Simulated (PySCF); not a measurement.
A GIAO shielding run with PySCF (density fitting, non-relativistic, gas phase) on `CC(=O)[C@@H]1C[Si@@H](Cl)O[SiH2]1`, C$_{4}$H$_{9}$ClO$_{2}$Si$_{2}$:

```
$ OMP_NUM_THREADS=1 python probes_run.py task.json out

{"job": {"kind": "nmr", "xc": "PBE0", "basis": "pcSseg-1"}, "charge": 0, "multiplicity": 1}
C      2.530183     0.162548     0.441714
C      1.065499     0.512127     0.407355
O      0.561450     1.282389     1.200900
C      0.238052    -0.164061    -0.615533
C     -0.967836     0.719442    -0.942136
Si    -2.030773     0.716423     0.641219
Cl    -3.975405     0.641751     0.107070
O     -1.655645    -0.816365     1.149721
Si    -0.503139    -1.655767     0.383870
H      3.036867     0.722440    -0.344058
H      2.676614    -0.897741     0.253738
H      2.963222     0.440321     1.399179
H      0.821076    -0.450698    -1.489194
H     -1.528351     0.291625    -1.776354
H     -0.634725     1.711649    -1.247638
H     -1.904647     1.603226     1.771401
H     -1.082917    -2.614902    -0.547890
H      0.381714    -2.198089     1.400702
```

Hardware: 1 thread of an Arm Neoverse N1, shared host. The job also computes population analyses, field gradients, ring-centre shieldings.

Problem. How large is the calculation?

Solution. 94 electrons, 219 basis functions and 1207 auxiliary functions.

Problem. How long does it take, and how much memory does it need?

Solution. 94 s of wall time, with 14 SCF cycles and 5 response iterations; peak memory 1.1 GiB. Times on a shared host scatter by some tens of per cent.
